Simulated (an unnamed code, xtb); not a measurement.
PBE against CCSD(T) for borohydride, multiplicity 1. Each level is taken at its own relaxed geometries (xtb for GFN-FF, GFN1-xTB; the unnamed code for the rest; where no basis is named, def2-TZVPD; correlated levels with the program's default frozen cores; DFT functionals carry a dispersion term only where D3 is named; B3LYP without a tag has the VWN-RPA local term).

The structure compared is the lowest at CCSD(T) among those that both levels reach and that pass the checks made (modes over 15 cm⁻¹, clear bonding, no singlet with degenerate open orbitals and, where defined, T1 under 0.022 for singlets or 0.03 for open shells and <S²> within 0.1 of the pure value). Its geometry at CCSD(T):

```xyz
5

B      0.0000     0.0000     0.0000
H     -0.8085    -0.8159    -0.4710
H      0.1553    -0.2235     1.2112
H     -0.4362     1.1517    -0.1556
H      1.0893    -0.1124    -0.5845
```
Charge -1, spin multiplicity 1.

```csv
quantity,GFN-FF,GFN1-xTB,B3LYP/6-31G*,HF/STO-3G,HF,PBE,MP2,CCSD(T)
mean B–H bond (Å),1.213,1.227,1.241,1.175,1.243,?,1.236,1.241
highest mode (cm⁻¹),-,2252,2296,3027,2315,?,2319,2274
harmonic zero-point energy (kcal/mol),-,21.91,21.48,28.89,21.56,?,21.43,21.04
```

Task: Estimate the withheld PBE values from the levels shown.

Result: 
- mean B–H bond (Å), PBE: 1.245
- highest mode (cm⁻¹), PBE: 2232
- harmonic zero-point energy (kcal/mol), PBE: 20.43

PBE − CCSD(T): mean B–H bond (Å) +0.003; highest mode (cm⁻¹) -42; harmonic zero-point energy (kcal/mol) -0.61.

A dash: that level gave no like point that passes the checks, or, for GFN-FF, its modes and saddle points are not compared.

The ab initio and DFT runs are restricted. Only some starts were tried; other isomers or loose complexes may lie lower. Modes are matched by rank, not by symmetry. 

CCSD(T) is a level with limits of its own, so these are differences from it and not errors. Differences are taken before rounding.
GFN-FF builds its bonding topology from the geometry at which each relaxation starts.
Bonds are judged by distance (1.2 times the sum of covalent radii, 1.32 for bridging hydrogen, 1.5 where pieces are held stiffly; atoms across a flat four-ring of two O, N, S or halogen bridges, and doubly bridged s-block atoms, are not joined).
